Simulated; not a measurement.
Reactions of C2H7GaO2 (`CO[CH2][GaH][OH]`).

Isolated molecules relaxed with PBE0-D4/def2-TZVP; ΔE leaves out vibrations. CCSD(T)/CBS is the MP2 limit (def2-TZVPP, def2-QZVPP) plus CCSD(T) − MP2 in def2-TZVPP, frozen cores. This one scheme is used for every species. DFT in def2-TZVPP. def2 core potentials past Kr. For Ga, In outer-core shells are correlated without core-valence functions, which leaves a few kJ/mol of doubt a bond. Scalar relativity is left out up to krypton. Each species was taken in one conformer, which may not be the lowest.

```
                                                          reaction  ωB97M-V (kcal/mol)  PBE0-D4 (kcal/mol)  ωB97X-V (kcal/mol)  B2PLYP (kcal/mol)  CCSD(T)/CBS(def2) (kcal/mol)
                  `CO[CH2][GaH][OH]` + H₂O → `COCO` + `[OH][GaH2]`                 4.2                 5.0                 3.2                4.3                           7.3
                `CO[CH2][GaH][OH]` + `BN` → `BNCOC` + `[OH][GaH2]`                 4.5                 4.7                 3.7                4.6                           5.8
               `CO[CH2][GaH][OH]` + NH₃ → `[NH2][GaH][OH]` + `COC`               -15.4               -14.7               -16.2              -16.8                         -15.9
`CO[CH2][GaH][OH]` + `[NH2][InH2]` → `[OH][GaH][NH][InH2]` + `COC`               -18.1               -17.9               -18.8              -20.2                         -20.2
```

Largest T1 diagnostic: 0.016, for `[NH2][InH2]`.

Wall-clock times of runs on species here (3 to 13 atoms): PBE0-D4/def2-TZVPP single point (11 runs), 0.2 to 3.9 s each; wB97M-V/def2-TZVPP single point (11 runs), 0.55 to 15 s each; PBE0-D4/def2-TZVP relaxation (11 runs), 0.8 to 55 s each; PBE0-D4/def2-TZVP vibrational analysis (8 runs), 0.8 s to 3 min each. They ran on 2 to 4 threads of AMD EPYC 7R13 or Arm Neoverse V1 (where recorded). Some hosts were shared, so the times are rough. The program was a development build.
